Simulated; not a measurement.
Reactions of Cl₂F₂Si (`F[Si](F)(Cl)Cl`).

Calculated with an electronic-structure code (gas phase, PBE0-D4/def2-TZVP geometries, no zero-point term in ΔE). CCSD(T)/CBS is the MP2 limit (def2-TZVPP, def2-QZVPP) plus CCSD(T) − MP2 in def2-TZVPP, frozen cores. Small cases extrapolate CCSD(T) itself. Functionals use def2-TZVPP. B3LYP here is the variant with VWN-RPA as its local correlation; programs differ in this. def2 core potentials past Kr. For Ga, Ge, I outer-core shells are correlated without core-valence functions, which leaves a few kJ/mol of doubt a bond. Scalar relativity is left out up to krypton. Each species was taken in one conformer, which may not be the lowest.

```csv
reaction,B3LYP-D4 (eV),HF/CBS(def2) (eV),CCSD(T)/CBS(def2) (eV)
`F[Si](F)(Cl)Cl` + `O[Si](O)(F)O[SiH3]` → `F[Si](F)(Cl)O[SiH3]` + `O[Si](O)(F)Cl`,-0.05,-0.09,-0.05
`F[Si](F)(Cl)Cl` + `O[SiH2]OCF` → `O[SiH2]O[Si](F)(Cl)Cl` + `FCF`,0.06,0.04,0.12
`F[Si](F)(Cl)Cl` + `N[Si](F)([SiH3])Cl` → `N[Si](F)(F)Cl` + `F[Si]([SiH3])(Cl)Cl`,-0.16,-0.17,-0.16
`F[Si](F)(Cl)Cl` + CH₃SH → `F[Si](S)(Cl)Cl` + `CF`,1.22,1.41,1.33
`F[Si](F)(Cl)Cl` + `OB[SiH3]` → `OB[Si](F)(F)Cl` + `[SiH3]Cl`,-0.06,-0.10,-0.02
`F[Si](F)(Cl)Cl` + `[SH][GeH2][Cl]` → `F[Si](F)(Cl)[S][GeH2][Cl]` + HCl,0.29,0.53,0.32
`F[Si](F)(Cl)Cl` + `F[CH2][GaH][SH]` → `F[Si](S)(Cl)Cl` + `F[CH2][GaH][F]`,0.90,1.04,0.99
`F[Si](F)(Cl)Cl` + `CC(Cl)I` → `F[Si](Cl)(Cl)I` + `CC(F)Cl`,0.81,0.86,0.95
`F[Si](F)(Cl)Cl` + `C=C[Si@H](O)[Si@@H](O)Cl` → `C=C[Si](F)(Cl)Cl` + `O[Si@H](Cl)[Si@@H](O)F`,-0.18,-0.14,-0.14
`F[Si](F)(Cl)Cl` + `[OH][GeH2][SiH](O)Cl` → `F[Si](Cl)(Cl)Cl` + `[OH][GeH2][SiH](O)F`,0.18,0.20,0.20
```

Largest T1 diagnostic: 0.014, for `OB[SiH3]`.

Extrapolated directly: `F[Si](F)(Cl)Cl` + CH₃SH → `F[Si](S)(Cl)Cl` + `CF`.

Wall-clock times of runs on species here (2 to 14 atoms): PBE0-D4/def2-TZVPP single point (30 runs), 0.2 to 8.5 s each on 2 to 4 threads, plus one NVIDIA H100 GPU for 3 of the runs; PBE0-D4/def2-TZVP vibrational analysis (22 runs), 1.5 s to 3.6 min each on 2 to 4 threads, plus one NVIDIA H100 GPU for one of the runs. They ran on various AMD EPYC, Arm Neoverse and Intel Xeon processors (where recorded). Some hosts and some GPUs were shared with other jobs. The program was a development build.
